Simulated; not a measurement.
Cf8+, 90 electrons, occupied as [Rn] 5f4. Calculated with a radial shooting solver on a logarithmic mesh with Libxc functionals: non-relativistic Kohn-Sham, TPSS, spin-polarised, spherical densities, point nucleus; open shells are filled with parallel spins first (spin-orbit coupling, left out, can overturn this in heavy ions); meta-GGA in the generalised Kohn-Sham scheme; relativity is left out, which matters for an element this heavy.

Radial electron density D(r) = 4 pi r^2 rho(r):

| r (bohr) | D(r) (e/bohr) | spin D(r) |
|---|---|---|
| 0.001875 | 20.84 | -0.00000708 |
| 0.002165 | 26.26 | -0.00000898 |
| 0.002501 | 32.80 | -0.0000113 |
| 0.002888 | 40.56 | -0.0000142 |
| 0.003336 | 49.57 | -0.0000178 |
| 0.003852 | 59.79 | -0.0000221 |
| 0.004449 | 71.01 | -0.0000273 |
| 0.005179 | 83.55 | -0.0000343 |
| 0.005981 | 95.48 | -0.0000426 |
| 0.006908 | 106.7 | -0.0000537 |
| 0.007978 | 116.3 | -0.0000687 |
| 0.009213 | 123.3 | -0.0000902 |
| 0.01064 | 127.1 | -0.000122 |
| 0.01229 | 127.4 | -0.000169 |
| 0.01419 | 125.0 | -0.000240 |
| 0.01639 | 121.4 | -0.000345 |
| 0.01893 | 118.9 | -0.000500 |
| 0.02186 | 120.4 | -0.000719 |
| 0.02525 | 127.9 | -0.00101 |
| 0.02916 | 141.5 | -0.00135 |
| 0.03367 | 158.7 | -0.00163 |
| 0.03889 | 174.8 | -0.00151 |
| 0.04491 | 183.9 | -0.0000781 |
| 0.05186 | 182.9 | 0.00476 |
| 0.0599 | 173.5 | 0.0174 |
| 0.06917 | 162.9 | 0.0462 |
| 0.07989 | 159.6 | 0.105 |
| 0.09226 | 166.9 | 0.214 |
| 0.1066 | 178.4 | 0.394 |
| 0.1231 | 181.4 | 0.660 |
| 0.1421 | 167.6 | 1.000 |
| 0.1641 | 143.2 | 1.35 |
| 0.1895 | 125.2 | 1.60 |
| 0.2189 | 125.2 | 1.61 |
| 0.2528 | 136.0 | 1.29 |
| 0.292 | 137.0 | 0.707 |
| 0.3372 | 116.3 | 0.142 |
| 0.3894 | 82.82 | -0.00300 |
| 0.4497 | 56.47 | 0.598 |
| 0.5236 | 46.90 | 2.05 |
| 0.6046 | 47.27 | 3.75 |
| 0.6983 | 44.41 | 5.11 |
| 0.8064 | 35.03 | 5.52 |
| 0.9314 | 24.38 | 4.94 |
| 1.076 | 17.25 | 3.73 |
| 1.242 | 13.51 | 2.36 |
| 1.435 | 10.52 | 1.22 |
| 1.657 | 7.071 | 0.486 |
| 1.913 | 3.743 | 0.131 |
| 2.21 | 1.487 | 0.0160 |
| 2.552 | 0.4373 | -0.00367 |
| 2.947 | 0.09141 | -0.00232 |
| 3.404 | 0.01286 | -0.000532 |
| 3.931 | 0.001157 | -0.0000657 |

D(r) has 5 maxima, at r = 0.0116, 0.0475, 0.118, 0.274, 0.609 bohr, and minima at 0.0195, 0.0780, 0.204, 0.541 bohr, inside which lie 1.90, 11.45, 31.11, 62.42 electrons.

The run behind this took 0.22 s (wall time) on one thread (processor not recorded).
